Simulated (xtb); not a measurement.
xtb input (GFN-FF):

```bash
xtb mol.xyz --gfnff --opt tight --chrg 0 --uhf 0
```
mol.xyz:
```
12

Si     2.06577790     0.13276502     0.15146019
C      0.22000083     0.03198711     0.02622108
C     -0.77798514     0.95621862     0.51185723
C     -1.98454915     0.44436446     0.17784252
O     -1.82912296    -0.73746713    -0.48459590
C     -0.49240458    -0.96671849    -0.56477560
H      2.65200063    -1.06068147    -0.50161325
H      2.57571122     1.35402657    -0.51620056
H      2.49861261     0.17534994     1.56854285
H     -0.60365012     1.87883101     1.03993308
H     -2.99818571     0.77192435     0.32555242
H     -0.20276720    -1.87353389    -1.06676135
```

Output:

```
           -------------------------------------------------
          |                Calculation Setup                |
           -------------------------------------------------

          ==================== Thresholds ====================
          CN  :   150.00000
          rep :   500.00000
          disp:  2500.00000
          HB1 :   250.00000
          HB2 :   450.00000

          Pauling EN used:
          Z : 1  EN :  2.20
          Z : 6  EN :  2.55
          Z : 8  EN :  3.44
          Z :14  EN :  1.90
          electric field strengths (au): 0.000

           -------------------------------------------------
          |           Force Field Initialization            |
           -------------------------------------------------

          distances ...
          ----------------------------------------
          generating topology and atomic info file ...
          pair mat ...
          computing topology distances matrix with Floyd-Warshall algo ...
          making topology EEQ charges ...
          #fragments for EEQ constrain: 1
          ----------------------------------------
          generating topology and atomic info file ...
          pair mat ...
          computing topology distances matrix with Floyd-Warshall algo ...
          making topology EEQ charges ...
          #fragments for EEQ constrain: 1
          rings ...
          # BATM   72
          # H in HB   6
          doing iterative Hueckel for 1 subsystem(s) ...

  atom   neighbors  erfCN metchar sp-hybrid imet pi  qest     coordinates
    1  Si      4    3.46   0.05         3    0    0   0.064    3.903754    0.250890    0.286218
    2  C       3    2.87   0.00         2    0    1  -0.025    0.415741    0.060447    0.049551
    3  C       3    2.89   0.00         2    0    1  -0.032   -1.470179    1.806991    0.967270
    4  C       3    2.99   0.00         2    0    1   0.069   -3.750254    0.839727    0.336074
    5  O       2    1.94   0.00         3    0    1  -0.340   -3.456541   -1.393611   -0.915754
    6  C       3    3.02   0.00         2    0    1   0.068   -0.930510   -1.826833   -1.067271
    7  H       1    0.95   0.01         0    0    0   0.016    5.011555   -2.004397   -0.947912
    8  H       1    0.95   0.01         0    0    0   0.016    4.867389    2.558739   -0.975478
    9  H       1    0.95   0.01         0    0    0   0.016    4.721694    0.331363    2.964116
   10  H       1    0.97   0.00         0    0    0   0.050   -1.140733    3.550476    1.965189
   11  H       1    0.98   0.00         0    0    0   0.049   -5.665750    1.458726    0.615205
   12  H       1    0.97   0.00         0    0    0   0.049   -0.383174   -3.540466   -2.015887

          #atoms :   12
          #bonds :   12
          #angl  :   19
          #tors  :   26
          #nmol  :   1
          #optfrag :   1
[...]
H           -2.94713673091280        0.89214591222933        0.39541144983990
H           -0.09607373557545       -1.87007034059948       -1.06085735453324

 Bond Distances (Angstroems)
 ---------------------------
Si1-C2=1.8567        Si1-H7=1.4681        Si1-H8=1.4678        Si1-H9=1.4678        C2-Si1=1.8567        C2-C3=1.3945
C2-C6=1.3754         C3-C2=1.3945         C3-C4=1.3747         C3-H10=1.0775        C4-C3=1.3747         C4-O5=1.3619
C4-H11=1.0835        O5-C4=1.3619         O5-C6=1.3639         C6-C2=1.3754         C6-O5=1.3639         C6-H12=1.0830
H7-Si1=1.4681        H8-Si1=1.4678        H9-Si1=1.4678        H10-C3=1.0775        H11-C4=1.0835        H12-C6=1.0830
 C  H  Rav=1.0813 sigma=0.0027  Rmin=1.0775  Rmax=1.0835     3
 C  C  Rav=1.3815 sigma=0.0092  Rmin=1.3747  Rmax=1.3945     3
 O  C  Rav=1.3629 sigma=0.0010  Rmin=1.3619  Rmax=1.3639     2
 Si H  Rav=1.4679 sigma=0.0001  Rmin=1.4678  Rmax=1.4681     3
 Si C  Rav=1.8567 sigma=0.0000  Rmin=1.8567  Rmax=1.8567     1

 selected bond angles (degree)
 --------------------
H7-Si1-C2=110.56               H8-Si1-C2=110.42               H8-Si1-H7=108.48               H9-Si1-C2=110.42
H9-Si1-H7=108.48               H9-Si1-H8=108.41               C3-C2-Si1=127.17               C6-C2-Si1=126.88
C6-C2-C3=105.95                C4-C3-C2=107.18                H10-C3-C2=125.99               H10-C3-C4=126.83
O5-C4-C3=110.03                H11-C4-C3=125.89               H11-C4-O5=124.08               C6-O5-C4=106.12
O5-C6-C2=110.72                H12-C6-C2=125.03               H12-C6-O5=124.25

 selected dihedral angles (degree)
 ---------------------------------
C3-C2-Si1-H7=180.00           C3-C2-Si1-H8=300.06           C3-C2-Si1-H9= 59.94           C6-C2-Si1-H7=  0.00
C6-C2-Si1-H8=120.06           C6-C2-Si1-H9=239.94           C4-C3-C2-Si1=180.00           C4-C3-C2-C6=  0.00
H10-C3-C2-Si1=  0.00          H10-C3-C2-C6=180.00           O5-C4-C3-C2=  0.00            O5-C4-C3-H10=180.00
H11-C4-C3-C2=180.00           H11-C4-C3-H10=  0.00          C6-O5-C4-C3=  0.00            C6-O5-C4-H11=180.00
O5-C6-C2-Si1=180.00           O5-C6-C2-C3=  0.00            H12-C6-C2-Si1=  0.00          H12-C6-C2-C3=180.00
C2-C6-O5-C4=  0.00            H12-C6-O5-C4=180.00
           -------------------------------------------------
          |                Final Singlepoint                |
           -------------------------------------------------
         :::::::::::::::::::::::::::::::::::::::::::::::::::::
         ::                     SUMMARY                     ::
         :::::::::::::::::::::::::::::::::::::::::::::::::::::
         :: total energy              -1.988912295998 Eh    ::
         :: gradient norm              0.000203363800 Eh/a0 ::
         ::.................................................::
         :: bond energy               -2.093945441220 Eh    ::
         :: angle energy               0.020691479747 Eh    ::
         :: torsion energy             0.000088130587 Eh    ::
         :: repulsion energy           0.133560356117 Eh    ::
         :: electrostat energy        -0.043845097266 Eh    ::
         :: dispersion energy         -0.006310650235 Eh    ::
         :: HB energy                 -0.000000761218 Eh    ::
         :: XB energy                  0.000000000000 Eh    ::
         :: bonded atm energy          0.000849687490 Eh    ::
         :: external energy            0.000000000000 Eh    ::
         :: add. restraining           0.000000000000 Eh    ::
         :: total charge              -0.000000000000 e     ::
         :::::::::::::::::::::::::::::::::::::::::::::::::::::

           -------------------------------------------------
          |                Property Printout                |
           -------------------------------------------------

molecular dipole:
                 x           y           z       tot (Debye)
 q only:        0.955       0.473       0.303       2.815
           -------------------------------------------------
          |                Geometry Summary                 |
           -------------------------------------------------
Note: The following floating-point exceptions are signalling: IEEE_UNDERFLOW_FLAG IEEE_DENORMAL
normal termination of xtb

      molecular mass/u    :       98.1754917
   center of mass at/Å    :       -0.0591759      -0.0268330      -0.0173594
  moments of inertia/u·Å² :        0.5899054E+02   0.2647274E+03   0.3180034E+03
rotational constants/cm⁻¹ :        0.2857684E+00   0.6367921E-01   0.5301085E-01

 * 12 selected distances

     #   Z          #   Z                                           value/Å
     1  14 Si       2   6 C                                       1.8566829 (max)
     2   6 C        3   6 C                                       1.3945480
     3   6 C        4   6 C                                       1.3747181
     4   6 C        5   8 O                                       1.3618968
     2   6 C        6   6 C                                       1.3753693
     5   8 O        6   6 C                                       1.3639384
     1  14 Si       7   1 H                                       1.4680636
     1  14 Si       8   1 H                                       1.4677791
     1  14 Si       9   1 H                                       1.4677791
     3   6 C       10   1 H                                       1.0774514 (min)
     4   6 C       11   1 H                                       1.0834900
     6   6 C       12   1 H                                       1.0829677

 * 5 distinct bonds (by element types)

   Z      Z             #   av. dist./Å        max./Å        min./Å
   1 H    6 C           3     1.0813030     1.0834900     1.0774514
   6 C    6 C           3     1.3815452     1.3945480     1.3747181
   6 C    8 O           2     1.3629176     1.3639384     1.3618968
   1 H   14 Si          3     1.4678739     1.4680636     1.4677791
   6 C   14 Si          1     1.8566829     1.8566829     1.8566829

optimized geometry written to: xtbopt.xyz

           -------------------------------------------------
          | TOTAL ENERGY               -1.988912295998 Eh   |
          | GRADIENT NORM               0.000203363800 Eh/α |
           -------------------------------------------------
########################################################################
[WARNING] Runtime exception occurred
-1- gfnff_setup: Could not read topology file.
########################################################################

------------------------------------------------------------------------
------------------------------------------------------------------------
 total:
 SCF:
 ANC optimizer:
```
